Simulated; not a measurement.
Computed with an electronic-structure code on PBE0-D4/def2-TZVP structures; ΔE is electronic, products minus reactants. CBS: MP2 limit from def2 TZ/QZ plus the TZ coupled-cluster correction, frozen cores. DFT in def2-TZVPP. B3LYP here is the variant with VWN-RPA as its local correlation; programs differ in this. Each species was taken in one conformer, which may not be the lowest.

`[CH3][Al]([Cl])[BH]O` + `CSC=N` → `CSC(=N)BO` + `[CH3][AlH][Cl]`  (formal exchange of groups at a B–Al bond)

```csv
level,ΔE (kJ/mol)
B3LYP-D4,-49.2
MP2/def2-TZVPP,-55.3
MP2/def2-QZVPP,-54.9
CCSD/CBS(def2),-46.7
```

**Question.** What does CCSD(T)/CBS give? (Best estimate.)

**Answer.** Computed: -49.8 kJ/mol. The listed levels differ from it by 0.6, -5.5, -5.1, 3.1 kJ/mol.

Largest T1 diagnostic among the species: 0.015.

In def2-TZVPP, CCSD(T) changes the Hartree–Fock value by −9.5 kJ/mol (the triples alone add −3.1 kJ/mol) and MP2 changes it by −14.5 kJ/mol. The D4 term adds −4.4 kJ/mol with B3LYP and −2.3 kJ/mol with PBE0; it sums over pairs of atoms, weighted by their polarisabilities, and B3LYP, whose exchange is more repulsive, gets the larger term.

CCSD(T)/CBS has its own doubt, a few kJ/mol and more with outer-core shells, so smaller differences from it don't rank the levels.

Wall-clock times of runs on species here (7 to 12 atoms): PBE0-D4/def2-TZVPP single point (4 runs), 2.3 to 3.2 s each; PBE0-D4/def2-TZVP vibrational analysis (3 runs), 58 s to 3.8 min each. They ran on 2 to 4 threads of various Arm Neoverse and Intel Xeon processors (where recorded). Some hosts were shared, and the program was a development build.
